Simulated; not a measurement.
Calculated with an electronic-structure code (gas phase, PBE0-D4/def2-TZVP geometries, no zero-point term in ΔE). CCSD(T)/CBS is the MP2 limit (def2-TZVPP, def2-QZVPP) plus CCSD(T) − MP2 in def2-TZVPP, frozen cores. Functionals use def2-TZVPP. For Ge outer-core shells are correlated without core-valence functions, which leaves a few kJ/mol of doubt a bond. Scalar relativity is left out up to krypton. Each species was taken in one conformer, which may not be the lowest.

Reaction (germylene loss): `FC[O][GeH3]` → `OCF` + `[GeH2]`

```
           level  ΔE (kJ/mol)  difference from CCSD(T)/CBS
          PBE-D4        183.9                         -8.0
          B97M-V        202.1                         10.2
         PBE0-D4        192.6                          0.7
      r2SCANh-D4        205.6                         13.7
        BHLYP-D4        190.4                         -1.5
    CAM-B3LYP-D4        191.4                         -0.5
         ωB97M-V        184.3                         -7.6
          B2PLYP        186.8                         -5.1
        PBE-QIDH        208.3                         16.4
          revPBE        159.9                        -32.0
            PBE0        186.7                         -5.2
       CAM-B3LYP        185.3                         -6.6
         LC-ωPBE        204.8                         12.9
CCSD(T)/def2-SVP        191.6                         -0.3
 CCSD/def2-TZVPP        193.7                          1.8
  CCSD/CBS(def2)        187.0                         -4.9
     CCSD(T)/CBS        191.9                            0
```

Largest T1 diagnostic among the species: 0.012.

Leaving LDA and LC-ωPBE aside and taking each functional with its dispersion term where it has one, the values, not all of them listed here, spread over 40.4 kJ/mol, from BLYP-D4 to PBE-QIDH. LDA lies +41.1 kJ/mol from PBE without D4. In def2-TZVPP, CCSD(T) changes the Hartree–Fock value by +23.3 kJ/mol (the triples alone add +4.9 kJ/mol) and MP2 changes it by +39.7 kJ/mol. From PBE to PBE0 (25 % exact exchange), in def2-TZVPP and without D4, ΔE moves by +9.6 kJ/mol.

CCSD(T)/CBS has its own doubt, a few kJ/mol and more with outer-core shells, so smaller differences from it don't rank the levels.

Wall times of runs on species here (3 to 9 atoms): CCSD(T)/def2-SVP single point (3 runs), 0.55 to 4.3 s each; PBE0-D4/def2-TZVPP single point (3 runs), 0.55 to 2.2 s each; B3LYP-D4/def2-TZVPP single point (3 runs), 0.7 to 3 s each; B97M-V/def2-TZVPP single point (3 runs), 1.7 to 5 s each; PBE0-D4/def2-TZVP relaxation (3 runs), 2.7 to 19 s each; PBE0-D4/def2-TZVP vibrational analysis (3 runs), 3 to 74 s each. They ran on 2 to 4 threads of AMD EPYC 7B13 (where recorded). Some hosts were shared with other jobs. The program was a development build.
